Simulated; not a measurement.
Pa+, configuration [Hg] 5f2 6p4 7s2 6d2 (not the ground configuration). Method: Dirac Kohn-Sham, exchange-only B88, spin-unpolarised, spherical densities, point nucleus; open shells fill j = l - 1/2 first; computed with a radial shooting solver on a logarithmic mesh with Libxc functionals.

Unscreened Slater integrals over Kohn-Sham orbitals (eV). Large and small components are both included. Empty in this configuration: 5f7/2.

F0(6d3/2,6d3/2): 9.0399
F2(6d3/2,6d3/2): 4.7899
F0(6d3/2,7s1/2): 7.5056
G2(6d3/2,7s1/2): 2.6577
F0(6d3/2,5f5/2): 10.942
F2(6d3/2,5f5/2): 3.9991
G1(6d3/2,5f5/2): 2.7186
G3(6d3/2,5f5/2): 1.9716
F0(6d3/2,6p3/2): 10.426
F2(6d3/2,6p3/2): 5.0758
G1(6d3/2,6p3/2): 5.7512
G3(6d3/2,6p3/2): 3.5990
F0(6d3/2,5f7/2): 10.891
F2(6d3/2,5f7/2): 4.0592
G3(6d3/2,5f7/2): 2.0595
G5(6d3/2,5f7/2): 1.5283
F0(7s1/2,7s1/2): 6.7208
F0(7s1/2,5f5/2): 8.3703
G3(7s1/2,5f5/2): 0.65503
F0(7s1/2,6p3/2): 8.1144
G1(7s1/2,6p3/2): 0.97804
F0(7s1/2,5f7/2): 8.3461
G3(7s1/2,5f7/2): 0.69072
F0(5f5/2,5f5/2): 16.972
F2(5f5/2,5f5/2): 8.3466
F4(5f5/2,5f5/2): 5.3963
F0(5f5/2,6p3/2): 14.293
F2(5f5/2,6p3/2): 6.5747
G2(5f5/2,6p3/2): 4.6576
G4(5f5/2,6p3/2): 3.3967
F0(5f5/2,5f7/2): 16.764
F2(5f5/2,5f7/2): 8.2337
F4(5f5/2,5f7/2): 5.3195
G2(5f5/2,5f7/2): 8.2261
G4(5f5/2,5f7/2): 5.3156
G6(5f5/2,5f7/2): 3.8795
F0(6p3/2,6p3/2): 12.985
F2(6p3/2,6p3/2): 7.1068
F0(6p3/2,5f7/2): 14.179
F2(6p3/2,5f7/2): 6.5918
G2(6p3/2,5f7/2): 4.7709
G4(6p3/2,5f7/2): 3.4630
F0(5f7/2,5f7/2): 16.563
F2(5f7/2,5f7/2): 8.1292
F4(5f7/2,5f7/2): 5.2495
F6(5f7/2,5f7/2): 3.8301

The calculation behind this took 0.21 s of wall time on one thread of Arm Neoverse V2. The host was shared with other jobs.
